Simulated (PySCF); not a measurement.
Magnetic shielding above rings: a mixed set.

Definitions: NICS(0) = −σiso at the ring centroid; NICS(1) = −σiso and NICS(1)zz = −σzz at ±1 Å along the ring normal z. Level: GIAO PBE0/pcSseg-1 (PySCF, non-relativistic, gas phase) on the GFN2-xTB geometries, one conformer each. Atom numbers follow the mapped SMILES.

**Question.** Order these rings by mean NICS(1)zz, lowest (most negative) first (ppm).
A. ring C2–C3–C6 in `[CH2:1]=[C:2]1[C@@H:3]([O:4][CH3:5])[C@@H:6]1[O:7][SiH2:8][F:9]`
B. ring Si3–C4–C5–C8 in `[CH3:1][O:2][Si@H:3]1[CH2:4][C:5]([CH2:6][OH:7])=[C:8]1[F:9]`
C. ring N6–N7–C8–C9–N11 in `[F:1][C:2]([F:3])([F:4])[CH2:5][n:6]1[n:7][cH:8][c:9]([SiH3:10])[n:11]1`
D. ring P5–C6–C7–O8–C9–C10 in `[CH3:1][C:2](=[O:3])[CH2:4][P:5]1[CH2:6][CH2:7][O:8][CH2:9][CH2:10]1`
E. ring C2–C3–C4–P5–C6–C10 in `[CH3:1][c:2]1[cH:3][cH:4][p:5][c:6]([CH:7]2[CH2:8][CH2:9]2)[cH:10]1`
F. ring Si2–C3–C4–P5–C8–C9 in `[CH3:1][Si@H:2]1[CH2:3][CH2:4][P@@:5]([CH3:6])(=[O:7])[CH2:8][CH2:9]1`

**Answer.** C (-34.0), E (-24.1), A (-16.1), B (-0.4), D (3.0), F (5.0).

```tsv
SMILES	ring	NICS(0)	NICS(1)	NICS(1)zz	HOMA	rms pucker (Å)	ring atoms with four or more neighbours
FC(F)(F)Cn1ncc([SiH3])n1	5-membered ring with 3 N; formal bonds all aromatic	-13.2	-13.5	-34.0	0.97	0.00	0
Cc1ccpc(C2CC2)c1	6-membered ring with P; formal bonds all aromatic	-7.1	-10.1	-24.1	0.92	0.00	0
C=C1[C@@H](OC)[C@@H]1O[SiH2]F	3-membered carbocycle; formal bonds all single	-23.8	-7.4	-16.1	–	0.00	2
CO[Si@H]1CC(CO)=C1F	4-membered ring with Si; formal bonds 1 double, 3 single	-9.2	-4.1	-0.4	–	0.02	2
CC(=O)CP1CCOCC1	6-membered ring with O and P; formal bonds all single	-2.9	-2.3	3.0	–	0.28	4
C[Si@H]1CC[P@@](C)(=O)CC1	6-membered ring with P and Si; formal bonds all single	-1.4	-1.9	5.0	–	0.30	6
```

NICS(0) gives another order. The isotropic NICS(1) gives the same order. HOMA uses Krygowski's 1993 parameters; it is left out where a ring has a four-coordinate atom, a triple bond, no multiple bond or a kind of bond without parameters. NICS(1) and NICS(1)zz are means over the two faces.

Run times: 6 timed runs behind this (PBE0/pcSseg-1 NMR shielding; inputs of 17 to 24 atoms) took 63 s to 3.3 min of wall time each (median 97 s), on one thread of Arm Neoverse N1 or Arm Neoverse V1 (where recorded). Some hosts were shared with other jobs.
